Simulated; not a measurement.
The same path of CH6BN + ClH (11 atoms, charge 0, multiplicity 1) was run 3 times with different band settings. Lost on the way: Cl10–H11. Made: B1–Cl10, N2–H11.

Level of theory: RKS r2SCAN-D4/def2-SVP.

Relaxed end points:

```xyz
11
Properties=species:S:1:pos:R:3
B 0.081 -0.322 0.212
N 0.068 -0.152 1.612
H -0.743 -0.356 2.187
H 0.914 0.006 2.153
C 1.383 -0.107 -0.629
H 1.587 -0.990 -1.258
H 1.229 0.727 -1.337
H 2.284 0.114 -0.034
H -0.976 -0.610 -0.306
Cl -0.474 3.055 0.960
H -0.298 1.797 1.275
```

```xyz
11
Properties=species:S:1:pos:R:3
B -0.010 0.602 0.095
N -0.029 0.138 1.671
H -0.084 -0.879 1.769
H 0.819 0.466 2.143
C 1.311 0.006 -0.578
H 1.324 -1.100 -0.586
H 1.373 0.325 -1.631
H 2.240 0.354 -0.090
H -1.075 0.215 -0.359
Cl 0.014 2.478 0.248
H -0.828 0.558 2.153
```

Common settings: movable images 5; climbing image yes; optimiser quadratic models (default); start path through a guess of the saddle point; iteration limit 60; end points relaxed.

| run | spring | force threshold |
| --- | --- | --- |
| 1 | 5.0 eV/Å² | 0.05 eV/Å |
| 2 | 5.0 eV/Å² | 0.2 eV/Å |
| 3 | 0.5 eV/Å² | 0.05 eV/Å |

Question: What does each run give, and how far can it be trusted?

Answer: Run 1: converged after 12 iterations, highest image 0.480 eV above the first end. A vibrational analysis at the climbing image gives one clearly imaginary mode, 853i cm⁻¹: a first-order saddle point.
Run 2: converged after 10 iterations, highest image 0.481 eV above the first end. The threshold of 0.2 eV/Å is loose, so the images may lie well off the minimum-energy path. Another band between the same ends (5 images) ends at a top of the same energy, where a vibrational analysis finds 1 clearly imaginary mode.
Run 3: converged after 14 iterations, highest image 0.480 eV above the first end. Another band between the same ends (5 images) ends at a top of the same energy, where a vibrational analysis finds 1 clearly imaginary mode.
The orbitals stay closed-shell, which can raise the energy where a bond breaks towards radicals; this wasn't checked here.

Wall-clock times: r2SCAN-D4/def2-SVP relaxation (2 runs, 11 atoms), 22 to 27 s each; r2SCAN-D4/def2-SVP vibrational analysis, 56 s; r2SCAN-D4/def2-SVP path search (3 runs, 11 atoms), 83 s to 1.9 min each. They ran on 4 threads of Arm Neoverse V1. Launch command: `dft run input.yaml --threads 4 --pin off --max-ram 5120MiB --backend cpu --events-out ev --progress --plain --runs-dir out`. The times give a sense of scale, and aren't a controlled comparison. The hosts were shared, and the program was a development build.
